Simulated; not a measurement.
Cartesian coordinates in Å:
```
F 0.606 1.619 -2.911
Zn 0.242 0.667 -1.490
C -0.171 -0.407 0.049
Se 0.288 0.568 1.675
H -1.236 -0.638 0.049
H 0.402 -1.333 0.004
H -0.131 -0.476 2.625
```

The species carries charge 0 and has multiplicity 1.

(1) List the CAM-B3LYP/def2-TZVPP orbital energies in eV (the Gaussian-basis code of the program). (Best estimate.)

Results:

(1) Computed: Occupied: -12352.95, -9452.44, -1582.12, -1420.35, -1420.31, -1420.25, -1151.52, -1014.96, -1014.96, -1014.86, -671.83, -279.82, -214.72, -158.87, -158.75, -158.53, -134.47, -90.77, -90.76, -90.60, -59.69, -59.68, -59.48, -59.39, -59.36, -32.16, -22.91, -19.50, -16.89, -16.82, -16.74, -16.68, -16.68, -13.73, -13.30, -12.62, -11.76, -11.74, -10.83, -10.19, -8.09. Lowest empty: -0.13, 0.18, 0.58, 1.43, 2.22, 2.53, 3.22, 4.39.
